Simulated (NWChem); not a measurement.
```csv
,SMILES,formula,geometry optimised at
A,[Cr](=[O])([F])(=[O])[SH],CrHSO2F,PBE0/def2-SVP
B,N[SiH2]O,SiNH5O,PBE0/def2-SVP
C,[Sr]([F])[Cl],SrClF,PBE0/def2-SVP
D,[F][Al]([Cl])[I],AlIClF,PBE0/def2-SVP
```

### Question
Rank by dipole moment, lowest first, as NWChem gives it at B3LYP/def2-SVP; def2 core potentials past Kr. Flexible species stand in one conformer each, which need not be the lowest.

### Answer
B (0.49 D), D (0.86 D), A (2.13 D), C (5.36 D)
